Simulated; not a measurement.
Consider the silylene loss: `C[N]([SiH3])[GaH2]` → `C[NH][GaH2]` + `[SiH2]`.

Isolated molecules relaxed with PBE0-D4/def2-TZVP; ΔE leaves out vibrations. CBS: MP2 limit from def2 TZ/QZ plus the TZ coupled-cluster correction, frozen cores. This one scheme is used for every species. Functionals use def2-TZVPP. For Ga outer-core shells are correlated without core-valence functions, which leaves a few kJ/mol of doubt a bond. Scalar relativity is left out up to krypton.

Problem. Is it downhill or uphill in electronic energy at CCSD(T)/CBS, and by how much? (Best estimate.)

Solution. The program gave: Uphill: ΔE = +68.8 kcal/mol.

Problem. What do these levels give: PBE0-D4, r2SCANh-D4, revPBE, PBE0, r2SCANh, BHLYP, HF/def2-SVP, CCSD/def2-SVP, SCS-MP2/def2-TZVPP, HF/def2-QZVPP, HF/CBS(def2), MP2/CBS(def2)? (An estimate is asked.)

Solution. The program gave: PBE0-D4 70.0, r2SCANh-D4 72.8, revPBE 60.6, PBE0 67.7, r2SCANh 72.0, BHLYP 66.8, HF/def2-SVP 62.5, CCSD/def2-SVP 63.1, SCS-MP2/def2-TZVPP 70.1, HF/def2-QZVPP 64.6, HF/CBS(def2) 64.7, MP2/CBS(def2) 74.4 kcal/mol.

Largest T1 diagnostic among the species: 0.015.

Leaving LDA and LC-ωPBE aside and taking each functional with its dispersion term where it has one, the values, not all of them listed here, spread over 8.5 kcal/mol, from BLYP-D4 to r2SCAN0-D4. LDA lies +9.0 kcal/mol from PBE without D4. From BLYP to BHLYP (50 % exact exchange), in def2-TZVPP and without D4, ΔE moves by +7.6 kcal/mol. The D4 term adds +4.3 kcal/mol with B3LYP and +2.3 kcal/mol with PBE0; it sums over pairs of atoms, weighted by their polarisabilities, and B3LYP, whose exchange is more repulsive, gets the larger term.

B3LYP here is the variant with VWN-RPA as its local correlation; programs differ in this.

Wall times of runs on species here (3 to 12 atoms): BLYP-D4/def2-TZVPP single point (3 runs), 0.25 to 2.3 s each; CCSD(T)/def2-SVP single point (3 runs), 0.15 to 8 s each; PBE0-D4/def2-TZVP relaxation (3 runs), 1.3 to 30 s each; PBE0-D4/def2-TZVP vibrational analysis (3 runs), 0.9 s to 2.7 min each. They ran on 2 to 4 threads of Arm Neoverse V1 or Arm Neoverse V2 (where recorded). Some hosts were shared with other jobs. The program was a development build.
